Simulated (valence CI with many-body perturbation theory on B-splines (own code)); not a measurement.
Results of a calculation; reference values are marked as such.
## Basis-set convergence for Mc10+

Level of theory: relativistic CI+MBPT: five valence electrons over a frozen Dirac-Fock core [Rn] 5f14, radial functions for each j: 7 s, 7 p, 8 d, 6 f, 4 g, 1 h, with the one-electron correlation potential Σ1, the two-electron term Σ2, the three-electron term Σ3, Breit, model QED; selected CI, second order for the rest, scaled by the run's own slope (own B-spline code, finite nucleus).

No measured spectrum was set against this ion. As an estimate, terms of the open shell hold to 2 to 4 % of their energy, and close levels can change places. Among the levels kept, up to 550 cm⁻¹ of a level comes from second order outside the variational space, and about a tenth of that is noise between levels of different J, which matters for small intervals. Only levels of the ground parity were solved; by the run's estimate the other parity begins above the list, which can be wrong where configurations are misplaced. The start configuration was taken from a lighter ion of the sequence.

The reference run has the lowest level (6d3/2^4 6d5/2) J=5/2 and an ionisation energy of 157.994 eV. Its largest variational space holds 20000 state functions.

Levels are named by their leading jj configuration (3d3/2^4 stands for four electrons in 3d with j = 3/2), which in mixed levels can hold well under half, so a name can repeat and another be missing. Letters in brackets count levels of one name in rising energy.

Changed runs:
A. basis 6 s, 6 p, 5 d, 5 f, 1 g
B. basis 5 s, 5 p, 4 d, 4 f

Excitation energies of the reference run in cm⁻¹, and shifts in cm⁻¹:

```
                      Level  Reference       A       B
(6d3/2^3 6d5/2^2) J=5/2 [a]      37163    -219    -436
(6d3/2^3 6d5/2^2) J=7/2 [a]      50273     -35    +676
(6d3/2^3 6d5/2^2) J=3/2 [a]      51399     -42    +411
   (6d3/2^3 6d5/2^2) J=11/2      53989     +76    +961
    (6d3/2^3 6d5/2^2) J=9/2      57522     +40   +1170
(6d3/2^3 6d5/2^2) J=5/2 [b]      59276    +2.6   +1091
    (6d3/2^3 6d5/2^2) J=1/2      60993     -21    +756
(6d3/2^3 6d5/2^2) J=7/2 [b]      65560    +125   +1635
(6d3/2^3 6d5/2^2) J=3/2 [b]      79480    +177   +1513
(6d3/2^2 6d5/2^3) J=5/2 [a]      87326    -198    -102
(6d3/2^2 6d5/2^3) J=7/2 [a]      95560    -165    +548
   (6d3/2^2 6d5/2^3) J=11/2      98527     -39    +882
     Ionisation energy (eV)    157.994  -0.083  -0.230
```

Cost: 3 timed runs behind this took 2.8 to 7.5 min of wall time each, on one thread of Arm Neoverse N1. The hosts were shared with other jobs.
